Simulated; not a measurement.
Reactions of `CC(BN)=CF`.

Gas-phase electronic energies from the program, PBE0-D4/def2-TZVP geometries. CCSD(T)/CBS adds triple-zeta CCSD(T) − MP2 to the extrapolated MP2 energy (def2 sets, frozen cores). This one scheme is used for every species, atoms too. Double bonds are as drawn, so ΔE can hold a change between cis and trans. No spin–orbit coupling; open shells (•) take unrestricted orbitals. Spin–orbit coupling would lower the free atoms: a little for B, C, F. Elements past krypton have def2 core potentials. Bonds to Sn are less sure, by a few kJ/mol each and by 10 to 20 or more in all where they break to atoms, as the def2 sets lack core-valence functions. Each species was taken in one conformer, which may not be the lowest.

Question: Order these by ΔE at CCSD(T)/CBS, lowest first. (Estimate.)
A. `C/C(BN)=C\F` + HCl → `C/C(Cl)=C/F` + `BN`
B. `C/C(BN)=C\F` + dimethylamine → `CN(C)BN` + `C/C=C\F`
C. `C/C(BN)=C\F` → B• + 3 C• + F• + 7 H• + N•
D. `C/C(BN)=C\F` + H–F → `C/C(F)=C\F` + `BN`
E. `C/C(BN)=C\F` + `[SnH4]` → `N[BH][SnH3]` + `C/C=C\F`
F. `C/C(BN)=C\F` + `OCF` → `NBOCF` + `C/C=C\F`
G. `C/C(BN)=C\F` + H₂S → `NBS` + `C/C=C\F`

Answer: F (-83.6 kJ/mol), B (-70.6 kJ/mol), G (-36.9 kJ/mol), E (+27.4 kJ/mol), A (+90.3 kJ/mol), D (+117.5 kJ/mol), C (+5278.7 kJ/mol).

Largest T1 diagnostic: 0.014, for `N[BH][SnH3]`.

Wall times of runs on species here (2 to 14 atoms): PBE0-D4/def2-TZVP relaxation (15 runs), 0.6 to 40 s each on 2 to 4 threads, plus one NVIDIA H100 GPU for one of the runs; PBE0-D4/def2-TZVP vibrational analysis (11 runs), 1.2 s to 3 min each on 2 to 4 threads. They ran on various AMD EPYC and Arm Neoverse processors (where recorded). Some hosts and some GPUs were shared, so the times are rough. The program was a development build.
